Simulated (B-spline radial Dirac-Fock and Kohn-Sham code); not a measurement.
## Electron momentum distribution of Fm⁹⁹⁺: Compton profiles

System: the Fm⁹⁹⁺ ion, configuration 1s1.

Calculated with a radial B-spline solver, using the impulse approximation on configuration-average Dirac-Fock orbitals. pz is in atomic units of momentum; subshell profiles are per electron, for a selection of subshells; open shells are spread over both j values by their weights.

```
 pz   J total  J 1s1/2
  0  0.006385  0.00639
  4  0.006364  0.00636
  5  0.006352  0.00635
  7  0.006321  0.00632
 10  0.006254  0.00625
 15  0.006096  0.00610
 20  0.005884  0.00588
 30  0.005337  0.00534
 40  0.004692  0.00469
 60  0.003384  0.00338
100  0.001555  0.00156
```

J(0) = 0.006385. The 1s1/2 subshell gives the largest part, 100 %.

Mean momentum ⟨p⟩ by subshell (a.u.): 1s1/2 134.
